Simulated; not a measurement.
## Molecular dynamics of BF2H3O

Input:

```yaml
crystal:
  periodic: [false, false, false]
  atoms:
    - { symbol: B, position_ang: [0.01152, 0.231834, 0.123702] }
    - { symbol: O, position_ang: [0.019909, -0.095106, 1.630899] }
    - { symbol: H, position_ang: [-0.878547, -0.360271, 1.883665] }
    - { symbol: F, position_ang: [1.137293, -0.154658, -0.500762] }
    - { symbol: F, position_ang: [-1.182798, -0.043957, -0.453877] }
    - { symbol: H, position_ang: [0.084304, 1.600702, 0.358067] }
    - { symbol: H, position_ang: [0.020018, 1.102256, 1.283906] }
basis:
  gaussian: { orbitals: cc-pVDZ }
hamiltonian:
  xc: pbe0
  dispersion: d4
md:
  timestep: 0.5
  n_steps: 200
  ensemble: nve
  temperature: 100.0
  initial_velocities: maxwell_boltzmann
  seed: 9117
```

Command:

```bash
$ dft run input.yaml --threads 1 --pin off --max-ram 2048MiB --backend cpu --events-out ev --progress --plain --runs-dir out
```

It starts at the highest image of a converged band. Of that band: Neighbouring images differ by up to 1.3 eV, so the band resolves the path poorly. A vibrational analysis at the climbing image gives one clearly imaginary mode, 1386i cm⁻¹: a first-order saddle point.

Output, in part (step lines, the closing report, with atoms numbered from 0):

```
md step     0: t =     0.00 fs  T =   100.0 K  F+E_penalty+E_count = -8200.12096878 eV  E_kin = 0.064630 eV  conserved = -8200.05633878 eV  (25 SCF iters)
md step     1: t =     0.50 fs  T =    97.9 K  F+E_penalty+E_count = -8200.11957763 eV  E_kin = 0.063260 eV  conserved = -8200.05631761 eV  (31 SCF iters)
md step     2: t =     1.00 fs  T =    92.4 K  F+E_penalty+E_count = -8200.11600897 eV  E_kin = 0.059745 eV  conserved = -8200.05626421 eV  (31 SCF iters)
md step     3: t =     1.50 fs  T =    85.0 K  F+E_penalty+E_count = -8200.11110325 eV  E_kin = 0.054904 eV  conserved = -8200.05619917 eV  (23 SCF iters)
md step     4: t =     2.00 fs  T =    77.0 K  F+E_penalty+E_count = -8200.10588700 eV  E_kin = 0.049743 eV  conserved = -8200.05614409 eV  (23 SCF iters)
md step     5: t =     2.50 fs  T =    69.8 K  F+E_penalty+E_count = -8200.10123219 eV  E_kin = 0.045118 eV  conserved = -8200.05611425 eV  (23 SCF iters)
md step     6: t =     3.00 fs  T =    64.2 K  F+E_penalty+E_count = -8200.09761412 eV  E_kin = 0.041500 eV  conserved = -8200.05611434 eV  (23 SCF iters)
md step     7: t =     3.50 fs  T =    60.2 K  F+E_penalty+E_count = -8200.09503868 eV  E_kin = 0.038901 eV  conserved = -8200.05613739 eV  (23 SCF iters)
[... lines left out ...]
Total energy: -8200.54368613 eV, -301.3644219371 hartree
Atom 0 at     0.041718     0.520695    -0.960244 Å, force    -0.504868    -1.790311     0.790752 eV/Å
Atom 1 at    -0.165722    -0.267231     2.531348 Å, force    -0.698229    -0.024752     0.289128 eV/Å
Atom 2 at    -1.114319    -0.420126     2.334324 Å, force     0.954586     0.146691    -0.171797 eV/Å
Atom 3 at     1.188922    -0.128826    -0.638683 Å, force    -1.079126     0.905354    -0.253282 eV/Å
Atom 4 at    -1.090571    -0.008279    -0.390530 Å, force     1.407325     0.873088    -0.673246 eV/Å
Atom 5 at    -0.021532     1.418116    -1.750935 Å, force     0.111632     0.058792     0.157322 eV/Å
Atom 6 at     0.272779    -0.180454     1.680318 Å, force    -0.191320    -0.168861    -0.138878 eV/Å
Dipole moment:    -0.155674     0.186702    -0.529849 e Å
```

The steps, from the saved trajectory:

```tsv
time (fs)	T (K)	potential energy less start (eV)	conserved less start (meV/atom)
0	100	0.000	0.00
3	64	0.023	0.03
6	48	0.034	0.03
9	46	0.035	0.01
12	41	0.038	0.03
15	89	0.007	0.04
18	188	-0.057	0.04
21	425	-0.210	0.01
24	864	-0.494	-0.01
27	1217	-0.722	-0.03
30	1498	-0.904	-0.13
33	1518	-0.916	0.03
36	1358	-0.813	0.01
39	1274	-0.759	-0.09
42	1164	-0.688	0.03
45	1087	-0.638	0.04
48	1126	-0.664	-0.13
51	1008	-0.587	-0.01
54	867	-0.495	0.06
57	948	-0.549	-0.08
60	1030	-0.601	-0.06
63	977	-0.567	0.04
66	952	-0.551	-0.09
69	837	-0.477	-0.03
72	792	-0.447	0.07
75	924	-0.533	-0.07
78	954	-0.553	-0.09
81	827	-0.470	0.05
84	770	-0.433	-0.02
87	716	-0.399	-0.06
90	717	-0.399	0.04
93	801	-0.453	0.00
96	821	-0.467	-0.09
99	732	-0.408	0.03
```

The run went to its last step. The conserved energy stayed within 0.16 meV per atom of its start (net change -0.063 meV per atom), so the integration is sound. The kinetic energy rose, since the run started high on the potential surface and went downhill. It ends in pieces (BF2H + H2O), so much of that is their flight and rotation, not heat. A run of 0.1 ps of so small a system gives no equilibrium averages. The orbitals stay closed-shell, which can raise the energy where a bond breaks towards radicals; this wasn't checked here.

Between its relaxed ends the band would form B1–H6, O2–H7 and break H6–H7. These pairs go: B1–H6 1.39 → 1.20 Å, O2–H7 1.25 → 0.96 Å, H6–H7 1.05 → 3.80 Å. In the last frame they stand as after the step (other bonds may differ from the relaxed reactants and products). Also parted: B1–O2 1.54 → 3.59 Å. It ends as BF2H + H2O. Pairs count as bonded within 1.25 times the sum of covalent radii (0.12 Å more for H–H).

Last frame:

```xyz
7
Properties=species:S:1:pos:R:3
B 0.042 0.521 -0.960
O -0.166 -0.267 2.531
H -1.114 -0.420 2.334
F 1.189 -0.129 -0.639
F -1.091 -0.008 -0.391
H -0.021 1.418 -1.751
H 0.273 -0.180 1.680
```

Time of the run: 5.6 min on 1 thread of Arm Neoverse V2, with other jobs on the host, peak memory 0.12 GiB.
